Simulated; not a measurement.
Au+, configuration [Xe] 4f14 5d8 5f2 (not the ground configuration). Calculated with a radial shooting solver on a logarithmic mesh with Libxc functionals: Dirac Kohn-Sham, PBE, spin-unpolarised, spherical densities, point nucleus; open shells fill j = l - 1/2 first.

Normalised radial functions P(r) = r R(r) (large component), r in bohr:

r,4f5/2,5d3/2,5d5/2
0.002379,0.0000,0.0001,0.0001
0.003906,0.0000,0.0005,0.0003
0.006414,0.0000,0.0016,0.0010
0.01053,0.0002,0.0054,0.0039
0.0173,0.0011,0.0179,0.0143
0.0284,0.0060,0.0542,0.0464
0.04664,0.0300,0.1400,0.1263
0.07599,0.1246,0.2666,0.2516
0.1248,0.4153,0.2804,0.2813
0.2049,0.9752,-0.0767,-0.0492
0.3365,1.4400,-0.4558,-0.4424
0.5525,1.2121,0.0024,-0.0384
0.9074,0.5432,0.8079,0.7651
1.49,0.1120,0.8355,0.8429
2.447,0.0078,0.3419,0.3670
4.018,0.0001,0.0494,0.0578
6.598,0.0000,0.0015,0.0021
10.75,0.0000,0.0000,0.0000
17.65,0.0000,0.0000,0.0000

4f5/2: eigenvalue -109.39 eV, 0 radial nodes, <r> = 0.495 bohr, 90 % of the charge inside 0.795 bohr. 5d3/2: eigenvalue -31.648 eV, 2 radial nodes at r = 0.190, 0.552 bohr, <r> = 1.41 bohr, 90 % of the charge inside 2.14 bohr. 5d5/2: eigenvalue -29.811 eV, 2 radial nodes at r = 0.195, 0.565 bohr, <r> = 1.46 bohr, 90 % of the charge inside 2.21 bohr.

The run behind this took 0.18 s on one thread (processor not recorded).
